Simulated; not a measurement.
Ionisation ladder of terbium, from Tb I to Tb XXII. Each ion is in the ground configuration listed by NIST, and IE = E(next ion) - E(this ion). Calculated with a radial shooting solver on a logarithmic mesh with Libxc functionals: scalar-relativistic Kohn-Sham, PBE, spin-polarised, spherical densities, finite nucleus; open shells are filled with parallel spins first (spin-orbit coupling, left out, can overturn this in heavy ions); Fermi nuclear charge, rms radius 5.06 fm.

| species | configuration | E (hartree) | IE, Delta-SCF (eV) | -e(HOMO) (eV) | HOMO | IE, NIST (eV) | kind | error (eV) |
|---|---|---|---|---|---|---|---|---|
| Tb I | [Xe] 4f9 6s2 | -11708.1829 | 5.864 | 0.896 | 4f down | 5.864 | exp. | 0.000 |
| Tb II | [Xe] 4f9 6s1 | -11707.9674 | 11.795 | 7.121 | 4f down | 11.51 | semi-emp. | +0.282 |
| Tb III | [Xe] 4f9 | -11707.5339 | 22.763 | 14.636 | 4f down | 21.82 | semi-emp. | +0.943 |
| Tb IV | [Xe] 4f8 | -11706.6974 | 40.825 | 31.320 | 4f down | 39.33 | semi-emp. | +1.495 |
| Tb V | [Xe] 4f7 | -11705.1971 | 73.888 | 56.550 | 4f up | - |  | - |
| Tb VI | [Kr] 4d10 4f7 5s2 5p5 | -11702.4818 | 100.77 | 73.324 | 4f up | 90 | theory | +10.8 |
| Tb VII | [Kr] 4d10 4f8 5s2 5p3 | -11698.7786 | 89.911 | 78.688 | 4f down | 108 | theory | -18.089 |
| Tb VIII | [Kr] 4d10 4f7 5s2 5p3 | -11695.4744 | 124.63 | 109.01 | 4f up | 125 | theory | -0.4 |
| Tb IX | [Kr] 4d10 4f7 5s2 5p2 | -11690.8945 | 140.59 | 127.60 | 4f up | 143 | theory | -2.4 |
| Tb X | [Kr] 4d10 4f6 5s2 5p2 | -11685.7277 | 160.34 | 152.04 | 5p up | 168 | theory | -7.7 |
| Tb XI | [Kr] 4d10 4f6 5s2 5p1 | -11679.8355 | 177.19 | 168.81 | 5p up | 186 | theory | -8.8 |
| Tb XII | [Kr] 4d10 4f6 5s2 | -11673.3238 | 208.96 | 194.34 | 4f up | 216 | theory | -7.0 |
| Tb XIII | [Kr] 4d10 4f5 5s2 | -11665.6448 | 239.12 | 223.78 | 4f up | 250 | theory | -10.9 |
| Tb XIV | [Kr] 4d10 4f4 5s2 | -11656.8575 | 274.78 | 254.65 | 4f up | 273 | theory | +1.8 |
| Tb XV | [Kr] 4d10 4f5 | -11646.7594 | 286.87 | 270.80 | 4f up | 294 | theory | -7.1 |
| Tb XVI | [Kr] 4d10 4f4 | -11636.2171 | 319.85 | 303.13 | 4f up | 325 | theory | -5.2 |
| Tb XVII | [Kr] 4d10 4f3 | -11624.4630 | 354.09 | 336.76 | 4f up | 358 | theory | -3.9 |
| Tb XVIII | [Kr] 4d10 4f2 | -11611.4502 | 389.55 | 371.62 | 4f up | 393 | theory | -3.4 |
| Tb XIX | [Kr] 4d10 4f1 | -11597.1344 | 426.18 | 407.68 | 4f up | 427 | theory | -0.4 |
| Tb XX | [Kr] 4d10 | -11581.4727 | 617.16 | 598.42 | 4d | 613 | theory | +4.2 |
| Tb XXI | [Kr] 4d9 | -11558.7926 | 655.51 | 636.53 | 4d down | 651 | theory | +4.5 |
| Tb XXII | [Kr] 4d8 | -11534.7029 | 694.38 | 675.15 | 4d down | 690 | theory | +4.4 |

Reference values: NIST Atomic Spectra Database (exp. = measured, semi-emp. = semi-empirical, theory = theoretical value adopted there). Errors are taken from the NIST values before rounding. The ionisation energy per charge of the ion left behind rises most, in proportion, at Tb V ([Xe] 4f7), from 10.206 to 14.778 eV. Against the entries that are not theoretical the mean signed error is +2.6 % and the largest +4.3 %. Open shells are spherical and high-spin; term and fine-structure splittings are not resolved. Spin-orbit splitting is averaged out at the scalar-relativistic level. Where the value falls from one ion to the next, the NIST configurations are not the lowest of this model. No tabulated value is given for the 4+ ions of Nd, Pm and Eu to Yb, where it belongs to another shell than the one emptied here.

Timing: 23 timed runs behind this needed 0.18 to 0.47 s of wall time each (median 0.24 s), on one thread (processor not recorded).
